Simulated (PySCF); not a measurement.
These 11 structures share the formula C7H11NO. Theory: PBE0-D3(BJ)/def2-SVP geometry optimisation, gas phase in PySCF. Energies are electronic, without zero-point or thermal terms, for one conformer each. No frequencies were run at this level. Point groups hold within 0.08 Å.

Question: Rank from lowest to highest electronic energy at this level (kcal/mol).
A. `[CH2:1]=[C:2]=[CH:3][CH2:4][C:5](=[O:6])[N:7]([CH3:8])[CH3:9]` with C2–C3–C4–C5 -124°, C3–C4–C5–O6 -101°, C4–C5–N7–C8 -179°
B. `[CH2:1]=[CH:2][C:3](=[O:4])[N:5]([CH3:6])[CH:7]1[CH2:8][CH2:9]1` with C1–C2–C3–O4 5°, C2–C3–N5–C6 -170°, C3–N5–C7–C8 132°
C. `[O:1]=[CH:2][NH:3][C@H:4]1[CH2:5][C:6]12[CH2:7][CH2:8][CH2:9]2` with O1–C2–N3–C4 4°, C2–N3–C4–C5 -146°
D. `[O:1]=[CH:2][NH:3][C@@H:4]1[CH2:5][C@@H:6]2[CH2:7][CH2:8][C@H:9]12` with O1–C2–N3–C4 0°, C2–N3–C4–C5 -137°
E. `[CH2:1]=[CH:2][C:3](=[CH2:4])[C:5](=[O:6])[N:7]([CH3:8])[CH3:9]` with C1–C2–C3–C4 -178°, C2–C3–C5–O6 -105°, C3–C5–N7–C8 7°
F. `[CH2:1]=[C:2]1[CH2:3][CH2:4][C@H:5]1[NH:6][C:7]([CH3:8])=[O:9]` with C4–C5–N6–C7 -117°, C5–N6–C7–C8 180°, C1–C2–C3–C4 151°, C2–C3–C4–C5 17°, C3–C4–C5–N6 -139°, C1–C2–C5–C4 -151°
G. `[CH2:1]=[C:2]=[CH:3][C:4](=[O:5])[NH:6][CH2:7][CH2:8][CH3:9]` with C2–C3–C4–O5 -179°, C3–C4–N6–C7 -178°, C4–N6–C7–C8 107°, N6–C7–C8–C9 -60°
H. `[CH3:1][O:2][C@@H:3]1[CH2:4][CH2:5][CH2:6][C@H:7]1[C:8]#[N:9]` with C1–O2–C3–C4 -171°, O2–C3–C4–C5 -107°, C3–C4–C5–C6 -35°, C4–C5–C6–C7 43°, C5–C6–C7–C8 -161°
I. `[NH2:1][C:2](=[O:3])[C@@H:4]1[CH2:5][CH:6]=[CH:7][CH2:8][CH2:9]1` with H–N1–C2–O3 2° and 180°, N1–C2–C4–C5 -152°, C2–C4–C5–C6 -165°, C4–C5–C6–C7 13°, C6–C7–C8–C9 15°, C7–C8–C9–C4 -46°
J. `[CH2:1]=[C:2]1[CH2:3][CH2:4][C@@H:5]([NH:6][CH:7]=[O:8])[CH2:9]1` with C4–C5–N6–C7 -95°, C5–N6–C7–O8 -1°, C1–C2–C3–C4 170°, C2–C3–C4–C5 -20°, C3–C4–C5–N6 -79°, C4–C5–C9–C2 -41°
K. `[CH:1]#[C:2][C:3](=[O:4])[NH:5][CH2:6][CH2:7][CH2:8][CH3:9]` with C2–C3–N5–C6 178°, C3–N5–C6–C7 -109°, N5–C6–C7–C8 60°, C6–C7–C8–C9 61°

Answer: I (0.0), J (12.9), F (26.7), H (30.5), D (33.9), C (34.6), E (36.7), G (38.2), B (39.5), A (48.2), K (48.9).

As drawn, the lowest has a C=C bond outside aromatic rings, which the highest lacks; the highest has a C≡C bond, which the lowest lacks. Neighbours under 2.5 kcal/mol apart (O=CN[C@@H]1C[C@@H]2CC[C@@H]21 and O=CN[C@H]1CC12CCC2; O=CN[C@H]1CC12CCC2 and C=CC(=C)C(=O)N(C)C; C=CC(=C)C(=O)N(C)C and C=C=CC(=O)NCCC; C=C=CC(=O)NCCC and C=CC(=O)N(C)C1CC1; others) can change places with a better method, another conformer or zero-point energy.

```tsv
SMILES	E (Eh)	E rel (kcal/mol)	dipole (D)	point group	A, B, C (MHz)
NC(=O)[C@@H]1CC=CCC1	-402.61488	0.0	3.61	C1	3329, 1118, 936.2
C=C1CC[C@@H](NC=O)C1	-402.59426	12.9	3.43	C1	3574, 994.8, 917.5
C=C1CC[C@H]1NC(C)=O	-402.57231	26.7	3.43	C1	3231, 943.5, 840.4
CO[C@@H]1CCC[C@H]1C#N	-402.56625	30.5	3.09	C1	1853, 1659, 970.1
O=CN[C@@H]1C[C@@H]2CC[C@@H]21	-402.56078	33.9	3.69	C1	3865, 1012, 936.4
O=CN[C@H]1CC12CCC2	-402.55969	34.6	3.38	C1	2423, 1518, 1128
C=CC(=C)C(=O)N(C)C	-402.55638	36.7	3.56	C1	2163, 1343, 1160
C=C=CC(=O)NCCC	-402.55406	38.2	3.93	C1	2493, 919.3, 795.9
C=CC(=O)N(C)C1CC1	-402.55191	39.5	3.50	C1	2542, 1307, 915.8
C=C=CCC(=O)N(C)C	-402.53799	48.2	3.50	C1	2824, 985.0, 785.7
C#CC(=O)NCCCC	-402.53700	48.9	3.69	C1	2825, 902.8, 836.7
```

Time and hardware: 11 timed runs behind this (PBE0-D3(BJ)/def2-SVP geometry optimisation; inputs of 20 atoms) took 99 s to 6.3 min of wall time each (median 3.8 min), on one thread of various AMD EPYC and Arm Neoverse processors (where recorded). Some hosts were shared with other jobs, which can slow a run.
